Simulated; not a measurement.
MgMe(iPr) (C4H10Mg). Total charge 0; singlet. Geometry PBE-D4/def2-SVP.

```tsv
atom	x (Å)	y (Å)	z (Å)
C1	0.7690	0.8515	-3.1016
C2	-0.5244	0.0889	0.8807
C3	0.6089	0.3000	1.8981
C4	-1.1482	-1.3082	1.0313
Mg5	0.1143	0.4825	-1.1291
H6	-0.0279	0.6479	-3.8499
H7	1.6401	0.2185	-3.3792
H8	1.0815	1.9090	-3.2442
H9	-1.3203	0.8399	1.1005
H10	1.0231	1.3312	1.8747
H11	1.4623	-0.3943	1.7280
H12	0.2700	0.1160	2.9474
H13	-1.4964	-1.5013	2.0760
H14	-2.0282	-1.4612	0.3699
H15	-0.4237	-2.1204	0.7974
```

B3LYP takes the VWN-RPA correlation. Another isomer (singlet) lies 0.14 eV lower at PBE0-D4/def2-TZVP; other spin states weren't run for this one.

Q: Estimate the orbital energies around the gap (eV) with PBE-D4/def2-TZVP, r2SCAN-D4/def2-TZVP, r2SCANh-D4/def2-TZVP, B3LYP-D4/def2-TZVP, PBE0-D4/def2-TZVP.

A: 
```json
{"orbital": "HOMO−13", "PBE-D4/def2-TZVP": "-18.56", "r2SCAN-D4/def2-TZVP": "-19.55", "r2SCANh-D4/def2-TZVP": "-20.42", "B3LYP-D4/def2-TZVP": "-20.52", "PBE0-D4/def2-TZVP": "-21.08"}
{"orbital": "HOMO−12", "PBE-D4/def2-TZVP": "-16.34", "r2SCAN-D4/def2-TZVP": "-17.22", "r2SCANh-D4/def2-TZVP": "-18.02", "B3LYP-D4/def2-TZVP": "-18.17", "PBE0-D4/def2-TZVP": "-18.65"}
{"orbital": "HOMO−11", "PBE-D4/def2-TZVP": "-15.70", "r2SCAN-D4/def2-TZVP": "-16.57", "r2SCANh-D4/def2-TZVP": "-17.34", "B3LYP-D4/def2-TZVP": "-17.49", "PBE0-D4/def2-TZVP": "-17.96"}
{"orbital": "HOMO−10", "PBE-D4/def2-TZVP": "-13.34", "r2SCAN-D4/def2-TZVP": "-14.02", "r2SCANh-D4/def2-TZVP": "-14.72", "B3LYP-D4/def2-TZVP": "-14.94", "PBE0-D4/def2-TZVP": "-15.33"}
{"orbital": "HOMO−9", "PBE-D4/def2-TZVP": "-10.40", "r2SCAN-D4/def2-TZVP": "-10.80", "r2SCANh-D4/def2-TZVP": "-11.38", "B3LYP-D4/def2-TZVP": "-11.71", "PBE0-D4/def2-TZVP": "-11.99"}
{"orbital": "HOMO−8", "PBE-D4/def2-TZVP": "-10.00", "r2SCAN-D4/def2-TZVP": "-10.39", "r2SCANh-D4/def2-TZVP": "-10.97", "B3LYP-D4/def2-TZVP": "-11.30", "PBE0-D4/def2-TZVP": "-11.58"}
{"orbital": "HOMO−7", "PBE-D4/def2-TZVP": "-9.31", "r2SCAN-D4/def2-TZVP": "-9.66", "r2SCANh-D4/def2-TZVP": "-10.21", "B3LYP-D4/def2-TZVP": "-10.56", "PBE0-D4/def2-TZVP": "-10.81"}
{"orbital": "HOMO−6", "PBE-D4/def2-TZVP": "-8.79", "r2SCAN-D4/def2-TZVP": "-9.13", "r2SCANh-D4/def2-TZVP": "-9.67", "B3LYP-D4/def2-TZVP": "-10.04", "PBE0-D4/def2-TZVP": "-10.26"}
{"orbital": "HOMO−5", "PBE-D4/def2-TZVP": "-8.74", "r2SCAN-D4/def2-TZVP": "-9.08", "r2SCANh-D4/def2-TZVP": "-9.61", "B3LYP-D4/def2-TZVP": "-9.96", "PBE0-D4/def2-TZVP": "-10.19"}
{"orbital": "HOMO−4", "PBE-D4/def2-TZVP": "-8.74", "r2SCAN-D4/def2-TZVP": "-9.08", "r2SCANh-D4/def2-TZVP": "-9.61", "B3LYP-D4/def2-TZVP": "-9.96", "PBE0-D4/def2-TZVP": "-10.19"}
{"orbital": "HOMO−3", "PBE-D4/def2-TZVP": "-7.76", "r2SCAN-D4/def2-TZVP": "-8.03", "r2SCANh-D4/def2-TZVP": "-8.53", "B3LYP-D4/def2-TZVP": "-8.91", "PBE0-D4/def2-TZVP": "-9.12"}
{"orbital": "HOMO−2", "PBE-D4/def2-TZVP": "-7.58", "r2SCAN-D4/def2-TZVP": "-7.85", "r2SCANh-D4/def2-TZVP": "-8.35", "B3LYP-D4/def2-TZVP": "-8.75", "PBE0-D4/def2-TZVP": "-8.93"}
{"orbital": "HOMO−1", "PBE-D4/def2-TZVP": "-6.17", "r2SCAN-D4/def2-TZVP": "-6.34", "r2SCANh-D4/def2-TZVP": "-6.80", "B3LYP-D4/def2-TZVP": "-7.18", "PBE0-D4/def2-TZVP": "-7.37"}
{"orbital": "HOMO", "PBE-D4/def2-TZVP": "-4.77", "r2SCAN-D4/def2-TZVP": "-4.93", "r2SCANh-D4/def2-TZVP": "-5.35", "B3LYP-D4/def2-TZVP": "-5.70", "PBE0-D4/def2-TZVP": "-5.87"}
{"orbital": "LUMO", "PBE-D4/def2-TZVP": "-1.25", "r2SCAN-D4/def2-TZVP": "-0.85", "r2SCANh-D4/def2-TZVP": "-0.65", "B3LYP-D4/def2-TZVP": "-0.85", "PBE0-D4/def2-TZVP": "-0.60"}
{"orbital": "LUMO+1", "PBE-D4/def2-TZVP": "-0.66", "r2SCAN-D4/def2-TZVP": "-0.28", "r2SCANh-D4/def2-TZVP": "-0.08", "B3LYP-D4/def2-TZVP": "-0.23", "PBE0-D4/def2-TZVP": "0.01"}
{"orbital": "LUMO+2", "PBE-D4/def2-TZVP": "-0.61", "r2SCAN-D4/def2-TZVP": "-0.24", "r2SCANh-D4/def2-TZVP": "-0.04", "B3LYP-D4/def2-TZVP": "-0.18", "PBE0-D4/def2-TZVP": "0.06"}
{"orbital": "LUMO+3", "PBE-D4/def2-TZVP": "0.84", "r2SCAN-D4/def2-TZVP": "1.58", "r2SCANh-D4/def2-TZVP": "1.79", "B3LYP-D4/def2-TZVP": "1.28", "PBE0-D4/def2-TZVP": "1.62"}
{"orbital": "LUMO+4", "PBE-D4/def2-TZVP": "1.34", "r2SCAN-D4/def2-TZVP": "2.04", "r2SCANh-D4/def2-TZVP": "2.23", "B3LYP-D4/def2-TZVP": "1.77", "PBE0-D4/def2-TZVP": "2.07"}
{"orbital": "LUMO+5", "PBE-D4/def2-TZVP": "1.87", "r2SCAN-D4/def2-TZVP": "2.52", "r2SCANh-D4/def2-TZVP": "2.71", "B3LYP-D4/def2-TZVP": "2.31", "PBE0-D4/def2-TZVP": "2.60"}
```

Wall times with 15 atoms in the input: PBE-D4/def2-TZVP single point, 3.8 s; B3LYP-D4/def2-TZVP single point, 4.4 s; PBE0-D4/def2-TZVP single point, 4.9 s; r2SCAN-D4/def2-TZVP single point, 6.5 s; r2SCANh-D4/def2-TZVP single point, 8 s. They ran on 4 threads of Arm Neoverse N1. Launch command: `dft run in.yaml --threads 4 --pin off --events-out ev --progress --plain --max-ram 4787MiB`. Each time covers all that its run computed. The hosts were shared, so the times are rough. The program was a development build.
